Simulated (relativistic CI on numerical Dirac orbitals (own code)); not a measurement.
Energy levels of Hs59+

Calculated at this level of theory: Dirac-Coulomb-Breit CI, separate exchange-only KLI orbitals for each configuration, QED by a radiative potential, unscaled Slater integrals (own radial code, finite nucleus).

CI space (outside the closed core [Ar] 3d10): 4s²4p⁶4d¹⁰4f³, 4s²4p⁶4d⁹4f⁴, 4s²4p⁵4d¹⁰4f⁴, 4s²4p⁶4d¹⁰4f²5s, 4s²4p⁶4d¹⁰4f²5p, 4s²4p⁴4d¹⁰4f⁵, 4s²4p⁶4d¹⁰4f5s², 4s4p⁶4d¹⁰4f⁴, 4s²4p⁶4d⁹4f³5s, 4s²4p⁶4d¹⁰4f5s5p, 4s²4p⁶4d¹⁰4f²5d, 4s²4p⁶4d⁹4f²5s², 4s²4p⁶4d⁹4f³5p, 4s²4p⁶4d¹⁰4f5s5d, 4s²4p⁶4d¹⁰4f5p², 4s²4p⁶4d¹⁰4f²5f, 4p⁶4d¹⁰4f⁵, 4s²4p⁶4d¹⁰4f²5g, 4s²4p⁶4d¹⁰4f5p5d, 4s²4p⁵4d¹⁰4f³5s, 4s²4p⁶4d¹⁰4f²6s, 4s²4p⁵4d¹⁰4f²5s², 4s²4p⁶4d¹⁰4f5d², 4s²4p⁶4d¹⁰4f²6p, 4s²4p⁶4d¹⁰4f²6d, 4s²4p⁶4d¹⁰4f²6g, 4s4p⁶4d¹⁰4f²5s², 4s²4p⁶4d¹⁰4f²7s, 4p⁶4d¹⁰4f⁴5s. Levels of other configurations are missing.

The lowest level is 4s²4p⁶4d¹⁰4f³ ⁴I°9/2, with 56 % of that term; Hund's rules for 4s²4p⁶4d¹⁰4f³ give ⁴I° with J = 9/2, in agreement.

| No. | Configuration | Term | J | E (Ry) | % | Lifetime (s) | jj configuration (%) |
| --- | --- | --- | --- | --- | --- | --- | --- |
| 1 | 4s²4p⁶4d¹⁰4f³ | ⁴I° | 9/2 | 0.0000 | 56 |  | 4f5/2^3 (99) |
| 2 | 4s²4p⁶4d¹⁰4f³ | ²D° | 3/2 | 0.7411 | 45 |  | 4f5/2^3 (99) |
| 3 | 4s²4p⁶4d¹⁰4f³ | ²F° | 5/2 | 1.2203 | 39 | 1.84e-02 | 4f5/2^3 (98) |
| 4 | 4s²4p⁶4d¹⁰4f³ | ⁴I° | 11/2 | 2.5068 | 85 | 1.70e-06 | 4f5/2^2 4f7/2 (99) |
| 5 | 4s²4p⁶4d¹⁰4f³ | ²G° | 9/2 | 2.8748 | 35 | 2.88e-06 | 4f5/2^2 4f7/2 (98) |
| 6 | 4s²4p⁶4d¹⁰4f³ | ²K° | 13/2 | 3.1446 | 59 | 2.44e-04 | 4f5/2^2 4f7/2 (97) |
| 7 | 4s²4p⁶4d¹⁰4f³ | ⁴F° | 5/2 | 3.1713 | 63 | 3.07e-06 | 4f5/2^2 4f7/2 (99) |
| 8 | 4s²4p⁶4d¹⁰4f³ | ²G° | 7/2 | 3.1990 | 54 | 1.07e-05 | 4f5/2^2 4f7/2 (99) |
| 9 | 4s²4p⁶4d¹⁰4f³ | ⁴S° | 3/2 | 3.2017 | 34 | 3.26e-06 | 4f5/2^2 4f7/2 (99) |
| 10 | 4s²4p⁶4d¹⁰4f³ | ²L° | 15/2 | 3.4742 | 51 | 3.07e-03 | 4f5/2^2 4f7/2 (98) |
| 11 | 4s²4p⁶4d¹⁰4f³ | ⁴G° | 7/2 | 3.5534 | 57 | 2.50e-06 | 4f5/2^2 4f7/2 (98) |
| 12 | 4s²4p⁶4d¹⁰4f³ | ⁴D° | 5/2 | 3.7534 | 38 | 2.65e-06 | 4f5/2^2 4f7/2 (99) |
| 13 | 4s²4p⁶4d¹⁰4f³ | ⁴D° | 1/2 | 3.7572 | 65 | 3.74e-06 | 4f5/2^2 4f7/2 (100) |
| 14 | 4s²4p⁶4d¹⁰4f³ | ⁴D° | 3/2 | 3.7651 | 42 | 7.40e-06 | 4f5/2^2 4f7/2 (98) |
| 15 | 4s²4p⁶4d¹⁰4f³ | ²I° | 11/2 | 3.7744 | 45 | 5.60e-05 | 4f5/2^2 4f7/2 (99) |
| 16 | 4s²4p⁶4d¹⁰4f³ | ²H° | 9/2 | 4.0726 | 39 | 8.98e-05 | 4f5/2^2 4f7/2 (94) |
| 17 | 4s²4p⁶4d¹⁰4f³ | ²F° | 7/2 | 5.2054 | 39 | 1.23e-05 | 4f5/2^2 4f7/2 (88) |
| 18 | 4s²4p⁶4d¹⁰4f³ | ⁴I° | 13/2 | 5.2930 | 72 | 1.08e-06 | 4f5/2 4f7/2^2 (98) |
| 19 | 4s²4p⁶4d¹⁰4f³ | ²H° | 9/2 | 5.6843 | 41 | 1.31e-06 | 4f5/2 4f7/2^2 (99) |
| 20 | 4s²4p⁶4d¹⁰4f³ | ⁴I° | 15/2 | 5.7748 | 47 | 2.38e-06 | 4f5/2 4f7/2^2 (94) |
| 21 | 4s²4p⁶4d¹⁰4f³ | ²H° | 11/2 | 5.7909 | 65 | 2.30e-06 | 4f5/2 4f7/2^2 (98) |
| 22 | 4s²4p⁶4d¹⁰4f³ | ⁴F° | 7/2 | 5.8219 | 50 | 1.45e-06 | 4f5/2 4f7/2^2 (98) |
| 23 | 4s²4p⁶4d¹⁰4f³ | ⁴S° | 3/2 | 5.9304 | 41 | 1.41e-06 | 4f5/2 4f7/2^2 (99) |
| 24 | 4s²4p⁶4d¹⁰4f³ | ²D° | 5/2 | 6.1499 | 66 | 2.25e-06 | 4f5/2 4f7/2^2 (99) |
| 25 | 4s²4p⁶4d¹⁰4f³ | ⁴G° | 9/2 | 6.1629 | 51 | 1.49e-06 | 4f5/2 4f7/2^2 (97) |
| 26 | 4s²4p⁶4d¹⁰4f³ | ²P° | 1/2 | 6.3424 | 65 | 2.27e-06 | 4f5/2 4f7/2^2 (100) |
| 27 | 4s²4p⁶4d¹⁰4f³ | ²I° | 11/2 | 6.3427 | 39 | 2.65e-06 | 4f5/2 4f7/2^2 (98) |
| 28 | 4s²4p⁶4d¹⁰4f³ | ²I° | 13/2 | 6.3823 | 84 | 3.99e-06 | 4f5/2 4f7/2^2 (99) |
| 29 | 4s²4p⁶4d¹⁰4f³ | ²L° | 17/2 | 6.4613 | 100 | 4.36e-06 | 4f5/2 4f7/2^2 (100) |
| 30 | 4s²4p⁶4d¹⁰4f³ | ²D° | 3/2 | 6.5592 | 45 | 1.25e-06 | 4f5/2 4f7/2^2 (99) |
| 31 | 4s²4p⁶4d¹⁰4f³ | ²F° | 5/2 | 6.6826 | 47 | 1.04e-06 | 4f5/2 4f7/2^2 (99) |
| 32 | 4s²4p⁶4d¹⁰4f³ | ⁴D° | 7/2 | 6.8579 | 40 | 1.96e-06 | 4f5/2 4f7/2^2 (90) |
| 33 | 4s²4p⁶4d¹⁰4f³ | ²G° | 9/2 | 7.1169 | 71 | 3.35e-06 | 4f5/2 4f7/2^2 (95) |
| 34 | 4s²4p⁶4d¹⁰4f³ | ²F° | 7/2 | 7.3854 | 45 | 3.10e-06 | 4f5/2 4f7/2^2 (95) |
| 35 | 4s²4p⁶4d¹⁰4f³ | ²F° | 5/2 | 8.2366 | 62 | 1.92e-06 | 4f5/2 4f7/2^2 (86) |
| 36 | 4s²4p⁶4d¹⁰4f³ | ²K° | 15/2 | 8.2594 | 47 | 1.08e-06 | 4f7/2^3 (96) |
| 37 | 4s²4p⁶4d¹⁰4f³ | ²G° | 9/2 | 8.6070 | 49 | 1.05e-06 | 4f7/2^3 (98) |
| 38 | 4s²4p⁶4d¹⁰4f³ | ²H° | 11/2 | 8.8657 | 50 | 1.04e-06 | 4f7/2^3 (98) |
| 39 | 4s²4p⁶4d¹⁰4f³ | ²D° | 3/2 | 8.9146 | 43 | 1.01e-06 | 4f7/2^3 (99) |
| 40 | 4s²4p⁶4d¹⁰4f³ | ²F° | 5/2 | 9.7548 | 49 | 1.02e-06 | 4f7/2^3 (86) |
| 41 | 4s²4p⁶4d¹⁰4f³ | ²F° | 7/2 | 10.1167 | 61 | 7.80e-07 | 4f7/2^3 (95) |
| 42 | 4s²4p⁶4d⁹4f⁴ | ⁴H | 9/2 | 28.0584 | 21 | 1.32e-10 | 4d5/2^5 4f5/2^4 (97) |
| 43 | 4s²4p⁶4d⁹4f⁴ | ⁴H | 7/2 | 28.2704 | 21 | 1.75e-10 | 4d5/2^5 4f5/2^4 (93) |
| 44 | 4s²4p⁶4d⁹4f⁴ | ⁴I | 11/2 | 28.4653 | 20 | 3.01e-10 | 4d5/2^5 4f5/2^4 (96) |
| 45 | 4s²4p⁶4d⁹4f⁴ | ⁴G | 5/2 | 28.5359 | 23 | 1.61e-10 | 4d5/2^5 4f5/2^4 (94) |
| 46 | 4s²4p⁶4d⁹4f⁴ | ⁴F | 3/2 | 28.6480 | 31 | 6.44e-10 | 4d5/2^5 4f5/2^4 (94) |
| 47 | 4s²4p⁶4d⁹4f⁴ | ⁴P | 1/2 | 28.7314 | 36 | 1.30e-10 | 4d5/2^5 4f5/2^4 (96) |
| 48 | 4s²4p⁶4d⁹4f⁴ | ²K | 13/2 | 28.8699 | 22 | 3.06e-09 | 4d5/2^5 4f5/2^4 (96) |
| 49 | 4s²4p⁶4d⁹4f⁴ | ⁴F | 3/2 | 28.8772 | 20 | 1.80e-10 | 4d5/2^5 4f5/2^4 (93) |
| 50 | 4s²4p⁶4d⁹4f⁴ | ⁴F | 5/2 | 28.9640 | 17 | 1.60e-10 | 4d5/2^5 4f5/2^4 (96) |
| 51 | 4s²4p⁶4d⁹4f⁴ | ²G | 9/2 | 29.1705 | 18 | 2.17e-09 | 4d5/2^5 4f5/2^4 (95) |
| 52 | 4s²4p⁶4d⁹4f⁴ | ²F | 7/2 | 29.5009 | 17 | 4.58e-10 | 4d5/2^5 4f5/2^4 (96) |
| 53 | 4s²4p⁶4d⁹4f⁴ | ⁶I | 11/2 | 30.3330 | 26 | 1.35e-10 | 4d5/2^5 4f5/2^3 4f7/2 (95) |
| 54 | 4s²4p⁶4d⁹4f⁴ | ⁴D | 5/2 | 30.5865 | 18 | 5.79e-10 | 4d5/2^5 4f5/2^4 (91) |
| 55 | 4s²4p⁶4d⁹4f⁴ | ⁴F | 9/2 | 30.5955 | 19 | 1.02e-10 | 4d5/2^5 4f5/2^3 4f7/2 (94) |
| 56 | 4s²4p⁶4d⁹4f⁴ | ⁶K | 13/2 | 30.6130 | 25 | 1.95e-10 | 4d5/2^5 4f5/2^3 4f7/2 (94) |
| 57 | 4s²4p⁶4d⁹4f⁴ | ⁴I | 9/2 | 30.7038 | 30 | 1.06e-10 | 4d5/2^5 4f5/2^3 4f7/2 (96) |
| 58 | 4s²4p⁶4d⁹4f⁴ | ⁶P | 3/2 | 30.7721 | 29 | 1.71e-10 | 4d5/2^5 4f5/2^3 4f7/2 (95) |
| 59 | 4s²4p⁶4d⁹4f⁴ | ⁴F | 7/2 | 30.7945 | 20 | 9.46e-11 | 4d5/2^5 4f5/2^3 4f7/2 (94) |
| 60 | 4s²4p⁶4d⁹4f⁴ | ⁶F | 5/2 | 30.8150 | 24 | 1.38e-10 | 4d5/2^5 4f5/2^3 4f7/2 (96) |
| 61 | 4s²4p⁶4d⁹4f⁴ | ⁴K | 15/2 | 30.8674 | 23 | 3.17e-10 | 4d5/2^5 4f5/2^3 4f7/2 (95) |
| 62 | 4s²4p⁶4d⁹4f⁴ | ⁴H | 7/2 | 30.9110 | 25 | 5.37e-11 | 4d5/2^5 4f5/2^3 4f7/2 (96) |
| 63 | 4s²4p⁶4d⁹4f⁴ | ⁴G | 5/2 | 30.9444 | 26 | 8.83e-11 | 4d5/2^5 4f5/2^3 4f7/2 (93) |
| 64 | 4s²4p⁶4d⁹4f⁴ | ⁴K | 11/2 | 31.0048 | 36 | 2.45e-10 | 4d5/2^5 4f5/2^3 4f7/2 (97) |
| 65 | 4s²4p⁶4d⁹4f⁴ | ²I | 13/2 | 31.0072 | 20 | 1.05e-10 | 4d5/2^5 4f5/2^3 4f7/2 (96) |
| 66 | 4s²4p⁶4d⁹4f⁴ | ⁴H | 7/2 | 31.0645 | 31 | 6.46e-11 | 4d5/2^5 4f5/2^3 4f7/2 (96) |
| 67 | 4s²4p⁶4d⁹4f⁴ | ⁴L | 17/2 | 31.0777 | 25 | 1.30e-10 | 4d5/2^5 4f5/2^3 4f7/2 (96) |
| 68 | 4s²4p⁶4d⁹4f⁴ | ⁴M | 19/2 | 31.0966 | 24 | 1.63e-08 | 4d5/2^5 4f5/2^3 4f7/2 (98) |
| 69 | 4s²4p⁶4d⁹4f⁴ | ²N | 21/2 | 31.1194 | 31 |  | 4d5/2^5 4f5/2^3 4f7/2 (99) |
| 70 | 4s²4p⁶4d⁹4f⁴ | ⁶G | 5/2 | 31.1942 | 37 | 1.15e-10 | 4d5/2^5 4f5/2^3 4f7/2 (91) |

Energies count from the lowest computed level; ° marks odd parity; lifetimes are radiative, by E1, M1, E2, M2 decay to levels of this space only; some are left blank where a channel outside the calculation adds to the decay or the decay crosses a small, uncertain gap. Filled j subshells are mostly left out of the jj labels.

The mean weight of the leading LS term, summed over parents, in these 70 levels is 41 %, and that of the leading jj configuration (from the same eigenvectors) 96 %, so jj coupling describes them better and the LS labels are nominal.

At this charge energies of transitions that change n are usually good to better than 1 %, and those within a shell (Δn = 0) to a few per cent.

LS names give the leading component of a level, which can be under half, so a name can repeat, a term be missing and a line seem to break the LS rules.

Time and hardware: the calculation behind this took 15 s on one thread (processor not recorded).
